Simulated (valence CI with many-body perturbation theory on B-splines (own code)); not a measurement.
# E1 line list for Fr⁷⁹⁺

Level of theory: relativistic CI+MBPT: six valence electrons over a frozen Dirac-Fock core [He], radial functions for each j: 9 s, 9 p, 8 d, 6 f, 3 g, 1 h, with the one-electron correlation potential Σ1 (screened to all orders), the two-electron term Σ2, the three-electron term Σ3, Breit, model QED; selected single and double excitations, second order for the rest, scaled by the run's own slope (own B-spline code, finite nucleus).

The last digits are not significant, and no measured levels were compared; by estimate large intervals hold to a few tenths of a per cent, small ones and those within an open d or f shell to about a per cent. Among the levels kept, up to 1900 cm⁻¹ of a level comes from second order outside the variational space, and about a tenth of that is noise between levels of different J, which matters for small intervals.

Lines 151 to 200 of 229 in falling wavelength, among levels below 15769 eV, chosen from the strongest by gf and those to the six lowest levels. Wavelengths and rates use the calculated energies. Electric multipoles are in the length gauge with retardation, E1 and E2 with the static RPA response of the core. Weak lines are less certain than strong ones. Lines between different terms over intervals too small for the method are left out, as are lines whose strength nearly cancels. The highest levels of a list are the least certain.

Levels are named by their leading jj configuration (3d3/2^4 stands for four electrons in 3d with j = 3/2), which in mixed levels can hold well under half, so a name can repeat and another be missing. Letters in brackets count levels of one name in rising energy.

```
λ vac (nm)                               Upper                       Lower   A (s⁻¹)  log gf  Branch %
    0.1315      (2s^2 2p1/2^2 2p3/2 3p3/2) J=3    (2s 2p1/2^2 2p3/2^3) J=2  4.44e+10   -4.09       0.4
    0.1314      (2s^2 2p1/2^2 2p3/2 3p3/2) J=1    (2s 2p1/2^2 2p3/2^3) J=2  1.20e+11   -4.03       1.1
    0.1309      (2s^2 2p1/2^2 2p3/2 3p3/2) J=2    (2s 2p1/2^2 2p3/2^3) J=2  6.44e+10   -4.08       0.6
    0.1229      (2s^2 2p1/2^2 2p3/2 3d3/2) J=2    (2s^2 2p1/2 2p3/2^3) J=2  1.74e+10   -4.71       0.0
    0.1228      (2s^2 2p1/2^2 2p3/2 3d3/2) J=3    (2s^2 2p1/2 2p3/2^3) J=2  3.35e+09   -5.28       0.0
    0.1227      (2s^2 2p1/2^2 2p3/2 3d3/2) J=1    (2s^2 2p1/2 2p3/2^3) J=2  4.65e+10   -4.50       0.0
    0.1227      (2s^2 2p1/2^2 2p3/2 3d3/2) J=2    (2s^2 2p1/2 2p3/2^3) J=1  6.84e+10   -4.11       0.0
    0.1225      (2s^2 2p1/2^2 2p3/2 3d3/2) J=1    (2s^2 2p1/2 2p3/2^3) J=1  1.69e+09   -5.94       0.0
    0.1224      (2s^2 2p1/2^2 2p3/2 3d3/2) J=0    (2s^2 2p1/2 2p3/2^3) J=1  3.20e+10   -5.14       0.6
    0.1203      (2s^2 2p1/2^2 2p3/2 3d5/2) J=2    (2s^2 2p1/2 2p3/2^3) J=2  3.80e+09   -5.39       0.0
    0.1200      (2s^2 2p1/2^2 2p3/2 3d5/2) J=2    (2s^2 2p1/2 2p3/2^3) J=1  6.69e+08   -6.14       0.0
    0.1200      (2s^2 2p1/2^2 2p3/2 3d5/2) J=3    (2s^2 2p1/2 2p3/2^3) J=2  4.64e+09   -5.15       0.0
    0.1198      (2s^2 2p1/2^2 2p3/2 3d5/2) J=1    (2s^2 2p1/2 2p3/2^3) J=2  4.14e+09   -5.57       0.0
    0.1196      (2s^2 2p1/2^2 2p3/2 3d5/2) J=1    (2s^2 2p1/2 2p3/2^3) J=1  1.02e+10   -5.18       0.0
    0.1083  (2s^2 2p1/2 2p3/2^2 3p1/2) J=1 [a]    (2s 2p1/2^2 2p3/2^3) J=1  2.13e+11   -3.95       9.5
    0.1083  (2s^2 2p1/2 2p3/2^2 3p1/2) J=2 [a]    (2s 2p1/2^2 2p3/2^3) J=1  9.13e+09   -5.10       0.2
    0.1076  (2s^2 2p1/2 2p3/2^2 3p1/2) J=2 [b]    (2s 2p1/2^2 2p3/2^3) J=1  1.08e+12   -3.03      16.3
    0.1075  (2s^2 2p1/2 2p3/2^2 3p1/2) J=1 [b]    (2s 2p1/2^2 2p3/2^3) J=1  9.81e+10   -4.29       2.3
    0.1073  (2s^2 2p1/2 2p3/2^2 3p1/2) J=1 [a]    (2s 2p1/2^2 2p3/2^3) J=2  4.25e+09   -5.66       0.2
    0.1073  (2s^2 2p1/2 2p3/2^2 3p1/2) J=2 [a]    (2s 2p1/2^2 2p3/2^3) J=2  1.02e+11   -4.06       2.6
    0.1071      (2s^2 2p1/2 2p3/2^2 3p1/2) J=3    (2s 2p1/2^2 2p3/2^3) J=2  1.45e+11   -3.76       2.8
    0.1069      (2s^2 2p1/2 2p3/2^2 3p1/2) J=0    (2s 2p1/2^2 2p3/2^3) J=1  1.96e+12   -3.47      30.1
    0.1066  (2s^2 2p1/2 2p3/2^2 3p1/2) J=2 [b]    (2s 2p1/2^2 2p3/2^3) J=2  1.81e+12   -2.81      27.4
    0.1065  (2s^2 2p1/2 2p3/2^2 3p1/2) J=1 [b]    (2s 2p1/2^2 2p3/2^3) J=2  9.30e+10   -4.32       2.2
    0.1052     (2s 2p1/2^2 2p3/2^2 3s) J=2 [a]    (2s 2p1/2^2 2p3/2^3) J=1  5.18e+13   -1.37       9.5
    0.1046         (2s 2p1/2^2 2p3/2^2 3s) J=3    (2s 2p1/2^2 2p3/2^3) J=2  8.79e+13   -1.00      84.6
    0.1044         (2s^2 2p1/2^2 2p3/2 3s) J=1  (2s^2 2p1/2^2 2p3/2^2) J=0  1.77e+14   -1.06      28.8
    0.1043     (2s 2p1/2^2 2p3/2^2 3s) J=1 [a]    (2s 2p1/2^2 2p3/2^3) J=1  5.04e+13   -1.61      15.6
    0.1043     (2s 2p1/2^2 2p3/2^2 3s) J=2 [a]    (2s 2p1/2^2 2p3/2^3) J=2  4.73e+14   -0.41      87.1
    0.1042     (2s 2p1/2^2 2p3/2^2 3s) J=1 [b]    (2s 2p1/2^2 2p3/2^3) J=1  4.39e+14   -0.67      67.8
    0.1041     (2s 2p1/2^2 2p3/2^2 3s) J=2 [b]    (2s 2p1/2^2 2p3/2^3) J=1  7.73e+13   -1.20      40.6
    0.1041     (2s^2 2p1/2 2p3/2^2 3s) J=2 [a]    (2s^2 2p1/2 2p3/2^3) J=2  2.12e+13   -1.76      15.0
    0.1040     (2s^2 2p1/2 2p3/2^2 3s) J=1 [a]    (2s^2 2p1/2 2p3/2^3) J=2  8.98e+13   -1.36      14.1
    0.1040     (2s^2 2p1/2 2p3/2^2 3s) J=2 [a]    (2s^2 2p1/2 2p3/2^3) J=1  7.17e+13   -1.24      51.0
    0.1039         (2s^2 2p1/2 2p3/2^2 3s) J=3    (2s^2 2p1/2 2p3/2^3) J=2  8.94e+13   -0.99      48.7
    0.1039         (2s 2p1/2^2 2p3/2^2 3s) J=0    (2s 2p1/2^2 2p3/2^3) J=1  2.57e+14   -1.38      83.4
    0.1038         (2s^2 2p1/2^2 2p3/2 3s) J=2  (2s^2 2p1/2^2 2p3/2^2) J=2  2.64e+14   -0.67     100.0
    0.1038     (2s^2 2p1/2 2p3/2^2 3s) J=1 [a]    (2s^2 2p1/2 2p3/2^3) J=1  4.46e+14   -0.66      70.1
    0.1038     (2s^2 2p1/2 2p3/2^2 3s) J=2 [b]    (2s^2 2p1/2 2p3/2^3) J=2  4.72e+14   -0.42      80.5
    0.1037         (2s^2 2p1/2^2 2p3/2 3s) J=1  (2s^2 2p1/2^2 2p3/2^2) J=2  4.37e+14   -0.67      71.2
    0.1037     (2s^2 2p1/2 2p3/2^2 3s) J=2 [b]    (2s^2 2p1/2 2p3/2^3) J=1  6.41e+13   -1.29      10.9
    0.1034     (2s 2p1/2^2 2p3/2^2 3s) J=1 [a]    (2s 2p1/2^2 2p3/2^3) J=2  2.18e+14   -0.98      67.4
    0.1033     (2s 2p1/2^2 2p3/2^2 3s) J=1 [b]    (2s 2p1/2^2 2p3/2^3) J=2  1.05e+14   -1.30      16.1
    0.1033     (2s^2 2p1/2 2p3/2^2 3s) J=1 [b]    (2s^2 2p1/2 2p3/2^3) J=2  2.22e+14   -0.97      61.1
    0.1032     (2s 2p1/2^2 2p3/2^2 3s) J=2 [b]    (2s 2p1/2^2 2p3/2^3) J=2  1.42e+13   -1.95       7.5
    0.1031         (2s^2 2p1/2 2p3/2^2 3s) J=0    (2s^2 2p1/2 2p3/2^3) J=1  2.70e+14   -1.37      99.9
    0.1031     (2s^2 2p1/2 2p3/2^2 3s) J=1 [b]    (2s^2 2p1/2 2p3/2^3) J=1  4.43e+13   -1.67      12.2
   0.09893      (2s 2p1/2^2 2p3/2^2 3p1/2) J=3    (2s^2 2p1/2 2p3/2^3) J=2  5.99e+10   -4.21       0.0
   0.09892  (2s 2p1/2^2 2p3/2^2 3p1/2) J=2 [a]    (2s^2 2p1/2 2p3/2^3) J=2  1.48e+11   -3.97       0.0
   0.09878  (2s 2p1/2^2 2p3/2^2 3p1/2) J=2 [a]    (2s^2 2p1/2 2p3/2^3) J=1  3.99e+11   -3.53       0.1
```

Task: How does gf follow from A for the line at 0.1032 nm?

Result: gf = 1.4992 × (2J+1)_upper × A / σ², with σ = 96882663 cm⁻¹ and 2J+1 = 5: gf = 0.0113.

Time and hardware: the run behind this needed 4.7 min of wall time on one thread of Intel Xeon at 2.3 GHz. The host was shared, so the time is rough.
